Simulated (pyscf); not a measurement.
O=GeH₂ + GeH₄ → H₃Ge–O–GeH₃, an addition across a multiple bond or ene-type step (singlet surface; Ge–H broken, Ge–H, Ge–O formed). PySCF, gas phase, ωB97X-D3(BJ)/def2-SVP geometries. Energies in kJ/mol from the separated reactants.

Small-basis levels: PySCF, no dispersion term, spherical d functions. AM1 to PM7: differences of heats of formation from MOPAC, which are fitted to 298 K values and so differ in kind from electronic energies by zero-point and thermal terms. GFN2-xTB: tblite. Cost: rough CPU time at the saddle relative to B3LYP/6-31G*+LANL2DZ, from one job on a shared machine.

```
level                   barrier  reaction energy        cost
----------------------  -------  ---------------  ----------
HF/STO-3G                 191.0           -365.1         0.1
HF/3-21G                   44.0           -355.3         0.2
SVWN5/6-31G*+LANL2DZ       14.6           -236.7         0.9
BP86/6-31G*+LANL2DZ         ___           -196.7           1
PBE/6-31G*+LANL2DZ         52.1           -201.3           1
B3LYP/3-21G                57.6           -273.5           1
B3LYP/LANL2DZ              62.8           -242.4         0.9
B3LYP/6-31G*+LANL2DZ       65.8           -219.2           1
PBE/def2-SVP               23.4           -214.4           –
B3LYP/def2-SVP             38.0           -228.4           2
GFN2-xTB                   52.1           -147.3           –
AM1                        51.8           -295.3           –
ωB97M-D3(BJ)/def2-TZVP      ___           -241.6           –
```

What belongs in the gaps?


- BP86/6-31G*+LANL2DZ, barrier: 60.7
- ωB97M-D3(BJ)/def2-TZVP, barrier: 16.8

Against the last row the barrier runs from -2.2 (SVWN5/6-31G*+LANL2DZ) to +174.1 kJ/mol (HF/STO-3G). ωB97M-D3(BJ)/def2-TZVP has limits of its own. On the reactant side the descent ends in a complex, 23.8 kJ/mol under the separated species and 21.4 kJ/mol under the saddle at ωB97X-D3(BJ)/def2-TZVP. At the saddle there is also a short Ge–Ge contact that neither side keeps. At ωB97X-D3(BJ)/def2-TZVP the barrier from the zero used here is -2.3 kJ/mol. O=GeH₂ lies 127.2 kJ/mol over its isomer HO–GeH: [singlet] (electronic energy, ωB97M-D3(BJ)/def2-TZVP). This is the saddle that the search found; another between the same sides may lie lower. In the def2 sets elements up to Kr have no core potential.
